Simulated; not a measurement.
`B[SiH](C)CF` + `OB[SiH3]` → `B[SiH2]BO` + `C[SiH2]CF`  (formal exchange of groups at a B–Si bond)

Computed with an electronic-structure code on PBE0-D4/def2-TZVP structures; ΔE is electronic, products minus reactants. CBS: MP2 limit from def2 TZ/QZ plus the TZ coupled-cluster correction, frozen cores. DFT in def2-TZVPP. One conformer a species, not always the lowest.

(1) Is it downhill or uphill in electronic energy at CCSD(T)/CBS, and by how much? (An estimate is asked.)

(2) What do these levels give: PBE, r2SCAN, CCSD/def2-SVP, MP2/def2-TZVPP, SCS-MP2/def2-TZVPP, MP2/def2-QZVPP? (Best estimate.)

(3) What do rigid-rotor, harmonic-oscillator terms from PBE0-D4/def2-TZVP frequencies (298.15 K, 1 bar) make of the CCSD(T)/CBS value? (Best estimate.)

Largest T1 diagnostic among the species: 0.016.

Answers

(1) Computed: Downhill: ΔE = -0.09 eV.

(2) The program gave: PBE -0.16, r2SCAN -0.15, CCSD/def2-SVP -0.05, MP2/def2-TZVPP -0.09, SCS-MP2/def2-TZVPP -0.07, MP2/def2-QZVPP -0.09 eV.

(3) Computed: ΔZPE = +0.02 eV, ΔH = -0.08 eV, ΔS = -4 J/(mol·K), ΔG = -0.06 eV. Modes under 50 cm⁻¹ make the entropy rough.

In def2-TZVPP, CCSD(T) changes the Hartree–Fock value by −0.05 eV (the triples alone add −0.01 eV) and MP2 changes it by −0.05 eV. From PBE to PBE0 (25 % exact exchange), in def2-TZVPP and without D4, ΔE moves by +0.03 eV. Leaving LDA and LC-ωPBE aside and taking each functional with its dispersion term where it has one, the values, not all of them listed here, spread over 0.08 eV, from PBE-D4 to BHLYP-D4.

Wall-clock times of runs on species here (8 to 13 atoms): PBE-D4/def2-TZVPP single point (4 runs), 1.8 to 3.5 s each; BHLYP-D4/def2-TZVPP single point (4 runs), 2.1 to 4.2 s each; MP2/def2-QZVPP single point (4 runs), 11 to 37 s each; CCSD(T)/def2-TZVPP single point (4 runs), 23 s to 8.8 min each. They ran on 2 to 4 threads of Arm Neoverse V1 or Intel Xeon Platinum 8488C (where recorded). Some hosts were shared, so the times are rough. The program was a development build.
